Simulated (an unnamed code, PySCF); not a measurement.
C6H4Cl, charge +1, singlet, geometry from GFN2-xTB (a state made from the parent by changing its charge), with bond 10-6 at 1.8 times its length. Base run: PySCF with CASSCF(4,4)/STO-3G.

The PySCF input:
```python
from pyscf import gto, scf, mcscf
import numpy

mol = gto.M(
    atom='''
Cl    2.216381   -0.589058   -0.070193
C     0.576138   -0.227743   -0.018616
C    -0.532843   -0.966882    0.011385
C    -1.847665   -0.839468    0.051926
C    -2.237982    0.515470    0.070485
C    -1.240295    1.474178    0.044950
C     0.087060    1.128712    0.002948
H    -2.574496   -1.636494    0.070040
H    -3.291658    0.748511    0.103622
H    -1.727372    3.361373    0.069082
H     0.872090    1.873745   -0.017190
''',
    basis='sto-3g',
    charge=1,
    spin=0,
    verbose=3,
)

mf = scf.RHF(mol)
mf.kernel()
mc = mcscf.CASSCF(mf, 4, 4)
mc.fix_spin_(ss=0.0)
mc.kernel()
occ = numpy.linalg.eigvalsh(mc.fcisolver.make_rdm1(mc.ci, mc.ncas, mc.nelecas))[::-1]
ss = mc.fcisolver.spin_square(mc.ci, mc.ncas, mc.nelecas)[0]
print('natural occupations', occ.round(4), ' <S^2>', round(ss, 4))
```

Programs used: unnamed code, PySCF; a row that names a program was run with it.

The base run was repeated with changes; each row names its change, and settings that it needs were set with it.

| change | ΔE vs base (kcal/mol) | natural occupations | <S^2> of the state |
|---|---|---|---|
| base | 0.000 | 1.94 1.74 0.26 0.06 | 0.00 |
| active space = 4 electrons, 6 orbitals | -5.24 | 1.94 1.75 0.25 0.05 0.01 0.00 | 0.00 |
| code = unnamed | (withheld) | - | - |
| correction = SC-NEVPT2 | -210.2 | 1.94 1.74 0.26 0.06 | 0.00 |
| orbitals = fixed (CASCI) | 22.88 | 2.00 1.79 0.21 0.00 | 0.00 |
| active space = 6 electrons, 7 orbitals | (withheld) | (withheld) | 0.00 |
| active space = 2 electrons, 2 orbitals | (withheld) | (withheld) | 0.00 |
| code = unnamed; correction = SC-NEVPT2, all electrons | -211.2 | - | - |
| conv_tol = 1e-5 | 0.80 | 1.95 1.74 0.26 0.05 | 0.00 |
| orbitals = fixed (CASCI); correction = SC-NEVPT2 | -210.5 | 2.00 1.79 0.21 0.00 | 0.00 |
| start = MP2 natural orbitals | 1.00 | 1.94 1.74 0.26 0.06 | 0.00 |

Task: Complete the blanks.

Result: 
- code = unnamed, ΔE vs base (kcal/mol): -1.43
- active space = 6 electrons, 7 orbitals, ΔE vs base (kcal/mol): -30.93
- active space = 6 electrons, 7 orbitals, natural occupations: 1.91 1.91 1.75 0.25 0.09 0.08 0.01
- active space = 2 electrons, 2 orbitals, ΔE vs base (kcal/mol): 49.43
- active space = 2 electrons, 2 orbitals, natural occupations: 1.94 0.06

Active orbitals are taken around the Fermi level unless the row says otherwise; CASSCF can end in different local minima, and two programs can end on different orbitals. State-averaged rows give the lowest state.
